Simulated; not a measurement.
Results at the PBE0-D4/def2-TZVP geometry: size of the dipole moment (ωB97M-V/def2-TZVPP) 0.62 D; HOMO energy (PBE0/def2-TZVPP) -5.72 eV; HOMO energy (ωB97M-V/def2-TZVPP) -7.93 eV.

Each molecule was computed in one conformer, which needn't be the lowest.

(1) Which molecule gave them?
A. `C[N](C)[Hf]1234([CH3])([CH3])[C@H]5[C@@H]1[C@@H]2[C@@H]3[C@H]54`
B. `C[O][Zr]1234([NH2])([N](C)C)[C@H]5[C@@H]1[C@@H]2[C@@H]3[C@H]54`
C. `C[N](C)[Ti]1234([OH])([N](C)C)[C@H]5[C@@H]1[C@@H]2[C@@H]3[C@H]54`
D. `[F][Zr]12345678([Cl])([C@H]9[C@@H]1[C@@H]2[C@@H]3[C@H]94)[C@H]1[C@@H]5[C@@H]6[C@@H]7[C@H]18`

Answers

(1) B. The others give `[F][Zr]12345678([Cl])([C@H]9[C@@H]1[C@@H]2[C@@H]3[C@H]94)[C@H]1[C@@H]5[C@@H]6[C@@H]7[C@H]18`: 3.97, -6.96, -8.98; `C[N](C)[Hf]1234([CH3])([CH3])[C@H]5[C@@H]1[C@@H]2[C@@H]3[C@H]54`: 1.65, -6.19, -8.41; `C[N](C)[Ti]1234([OH])([N](C)C)[C@H]5[C@@H]1[C@@H]2[C@@H]3[C@H]54`: 1.47, -5.80, -7.99.

Wall-clock times of runs on species here (23 to 31 atoms): PBE0-D4/def2-TZVPP single point (4 runs), 2.5 to 12 s each; PBE0-D4/def2-TZVP relaxation (4 runs), 51 to 95 s each. They ran on one NVIDIA H100 GPU, with 10 to 11 threads of AMD EPYC 7R13. The hosts were shared, and the program was a development build.
